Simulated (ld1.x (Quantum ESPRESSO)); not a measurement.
Ce: excitation energies, all-electron against PAW

cerium (Ce), PAW, made with ld1.x (Quantum ESPRESSO) 7.5 (PBEsol, scalar-relativistic). Core [Kr] 4d10, reference 4f1 5s2 5p6 5d1 6s1.75 6p0.25. Waves: 5s (bound): rcut 2.35, rcutus 3.05 bohr; 6s (bound): rcut 2.35, rcutus 3.05 bohr; 5p (bound): rcut 2.30, rcutus 2.60 bohr; 6p (bound): rcut 2.30, rcutus 2.60 bohr; 5d (bound): rcut 2.40, rcutus 3.20 bohr; 5d channel at 0.25 Ry: rcut 2.40, rcutus 3.20 bohr; 4f (bound): rcut 1.40, rcutus 1.90 bohr; 4f channel at 1.2 Ry: rcut 1.40, rcutus 1.90 bohr. Local part: all-electron potential smoothed inside 1.90 bohr (lloc = -1). Core correction: Bessel-smoothed model core inside 0.95 bohr. Augmentation charge: BESSEL, radius 1.55 bohr.

Energies are relative to the spin-unpolarised reference configuration 4f1 5s2 5p6 5d1 6s1.75 6p0.25; without spin polarisation the order of configurations can differ from experiment. Not all tests gave a result: test run stopped at test 6 of 7 (negative rho).

Its overlap operator is not positive definite in a basis up to 400 Ry (lowest eigenvalue s -0.01, p -0.02), so the file is unfit for use: the generalised eigenproblem breaks down once the basis is large enough, and its test numbers describe a broken file.

```json
{"valence configuration": "4f1 5s2 5p6 5d1 6s2 6p0", "charge": "0", "ΔE all-electron (eV)": "-0.612", "error AE − PS (meV)": "+0.2"}
{"valence configuration": "4f1 5s2 5p6 5d1 6s1 6p0", "charge": "+1", "ΔE all-electron (eV)": "5.491", "error AE − PS (meV)": "+4.4"}
{"valence configuration": "4f1 5s2 5p6 5d1 6s0 6p0", "charge": "+2", "ΔE all-electron (eV)": "16.529", "error AE − PS (meV)": "-2.1"}
{"valence configuration": "4f1 5s2 5p6 5d1 6s1.5 6p0", "charge": "+0.5", "ΔE all-electron (eV)": "1.845", "error AE − PS (meV)": "+0.7"}
{"valence configuration": "4f1 5s2 5p6 5d2 6s0 6p0", "charge": "+1", "ΔE all-electron (eV)": "5.643", "error AE − PS (meV)": "-1.0"}
```

Note: ghost state, extra bound levels that the all-electron valence spectrum of the same l lacks: d at -47.5 eV (s, p not tested). A true bound ghost makes a file unfit for plane-wave use.

The calculation behind this took 2.2 s (wall time) on one thread (processor not recorded).
